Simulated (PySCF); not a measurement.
Species: SiH3(NHtBu), C4H13NSi.
Cartesian coordinates in Å at the PBE0-D3(BJ)/def2-SVP level; atoms count from 1:
```xyz
19
C4H13NSi angstrom
Si     0.1278    2.0835    1.2156
H      0.1484    2.1532    2.7141
H      1.5385    2.0748    0.7291
H     -0.5243    3.3506    0.7466
N     -0.6646    0.6655    0.6213
C     -0.1181   -0.4134   -0.2083
C      1.0475   -1.1062    0.5061
C     -1.2381   -1.4255   -0.4431
C      0.3544    0.1393   -1.5573
H     -1.6266    0.5132    0.8982
H      1.4456   -1.9407   -0.0923
H      1.8738   -0.4009    0.6852
H      0.7189   -1.4994    1.4800
H     -1.5948   -1.8400    0.5135
H     -0.8882   -2.2622   -1.0654
H     -2.0892   -0.9510   -0.9572
H      1.1594    0.8775   -1.4192
H     -0.4775    0.6373   -2.0777
H      0.7444   -0.6621   -2.2044
```

Level of theory: PySCF 2.14.0, density-fitted response routines, TDDFT wB97X-D/def2-SVPD, vertical, gas phase, core orbitals frozen in the response.

Ground-to-excited transition dipoles (e·a0, same axes as the geometry; the sign carries no meaning), for the states with f of 0.002 or more among the lowest 9:

| state | E (hartree) | μx | μy | μz |
| --- | --- | --- | --- | --- |
| S1 | 0.2247 | 0.077 | -0.120 | 0.208 |
| S3 | 0.2622 | -0.055 | 0.080 | -0.145 |
| S4 | 0.2755 | -0.050 | -0.389 | -0.187 |
| S5 | 0.2781 | -0.072 | 0.045 | -0.208 |
| S6 | 0.2872 | -0.118 | 0.212 | -0.336 |
| S7 | 0.3019 | -0.081 | -0.292 | -0.154 |
| S9 | 0.3225 | 0.015 | -0.115 | 0.048 |

(1) Work out the oscillator strengths.

(2) Which bond between heavy atoms lies closest to the direction of the S4 transition dipole?

(3) What angle do the transition dipoles of S4 and S7 make?

(4) How is the summed strength of these states shared among x, y and z?

(5) What peak molar absorption coefficient would the strongest computed level give as a lone Gaussian band 0.4 eV wide at half height?

Answers

(1) f = (2/3) ΔE |μ|² with ΔE in hartree (27.2114 eV).

| state | \|μ\|² (au) | \|μ\| (D) | f |
| --- | --- | --- | --- |
| S1 | 0.064 | 0.64 | 0.010 |
| S3 | 0.030 | 0.44 | 0.005 |
| S4 | 0.189 | 1.11 | 0.035 |
| S5 | 0.050 | 0.57 | 0.009 |
| S6 | 0.172 | 1.05 | 0.033 |
| S7 | 0.116 | 0.86 | 0.023 |
| S9 | 0.016 | 0.32 | 0.003 |

(2) Si1–N5, at 21° from it; next N5–C6 at 31°.

(3) |cos θ| = |μa·μb| / (|μa| |μb|) = 0.99, so θ ≈ 8° (taken between 0 and 90°, since the signs are arbitrary).

(4) (2/3) Σ ΔE μα² gives 0.007 for x, 0.060 for y and 0.051 for z, 0.118 in all.

(5) ε(max) = 2.175×10⁸ f / FWHM, with the width in cm⁻¹. S4: 2.175×10⁸ × 0.0347 / 3226 ≈ 2300 L mol⁻¹ cm⁻¹.

Without π bonds the low states may be Rydberg-like; a valence basis with one diffuse set may place them up to an eV too high.

Run time: the TDDFT wB97X-D/def2-SVPD run behind this (19 atoms in its input) took 53 s of wall time on one thread of Arm Neoverse V1, with a peak memory of 1 GiB. The host was shared, so the time is rough.
